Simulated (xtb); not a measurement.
glyoxal (C₂H₂O₂), singlet, from a rough starting geometry.

Input for xtb:
```
$ xtb mol.xyz --gfn 2 --opt vtight --json

# file mol.xyz
6

C      0.04006358     0.76532346     0.03034048
C      0.01374542    -0.80344033     0.00928800
O      1.05417477     1.37209170     0.02728982
H     -1.01868194     1.22761030     0.00829649
O     -1.07730004    -1.39112833    -0.03501700
H      0.99736600    -1.23208941     0.02300636
```

Q: Predict the total energy at the end of the optimisation from GFN2-xTB (xtb 6.7.1).

A: -363.4790 eV

Q: Estimate the dipole moment that GFN2-xTB returns for this input.

A: 0.00 D

Q: What HOMO-LUMO gap does GFN2-xTB give?

A: 1.82 eV
